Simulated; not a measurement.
The numbers below are computed, except where a source is named.
Rn33+, configuration [Kr] 4d10 4f7.

Code: a radial shooting solver on a logarithmic mesh with Libxc functionals. Model: Dirac Kohn-Sham, exchange-only PBE, spin-unpolarised, spherical densities, finite nucleus; open shells fill j = l - 1/2 first; Fermi nuclear charge, rms radius 5.6915 fm.

Energy parts (hartree):
total: -23043.5229
kinetic: 27393.4015
electron-nucleus: -56423.7027
Hartree: 6360.7790
exchange: -374.0008

Orbitals (lengths in bohr, moments of r in powers of bohr; r(max) is where P^2 peaks):
orbital,occ.,eigenvalue (hartree),r(max)
1s1/2,2,-3657.653,0.009126
2s1/2,2,-700.4940,0.05366
2p1/2,2,-675.9879,0.03889
2p3/2,4,-574.8732,0.04707
3s1/2,2,-203.6168,0.1509
3p1/2,2,-192.4675,0.1402
3p3/2,4,-169.4516,0.1565
3d3/2,4,-151.2920,0.1210
3d5/2,6,-146.4670,0.1254
4s1/2,2,-77.92287,0.3323
4p1/2,2,-72.97143,0.3281
4p3/2,4,-66.59889,0.3579
4d3/2,4,-58.58583,0.3443
4d5/2,6,-57.32832,0.3527
4f5/2,6,-47.13934,0.2962
4f7/2,1,-46.79599,0.2996
5s1/2,0,-39.88395,0.6410
5p1/2,0,-37.69333,0.6505
5p3/2,0,-35.44717,0.6962

The highest occupied level is 4f7/2 at -1273.4 eV. The density falls to 0.001 e/bohr^3 at r = 1.11 bohr. For comparison, the ionisation energy in NIST's Atomic Spectra Database is 1310 eV (theoretical). In exact Kohn-Sham theory the highest level is minus the ionisation energy, but local and semilocal functionals leave it too shallow, through self-interaction and a potential that decays too fast; potentials with the right tail come closer. Summed over all electrons, <r^2> = 4.294 bohr^2, which gives a Langevin (diamagnetic) susceptibility term of -3.4 x 10^-6 cm^3/mol. The electron density at the nucleus is 3.755e+06 e/bohr^3.

Beside tabulated values, note that spin-unpolarised runs miss the spin-polarisation part of the exchange energy of open shells.

Run time: the run behind this needed 0.1 s (wall time) on one thread (processor not recorded).
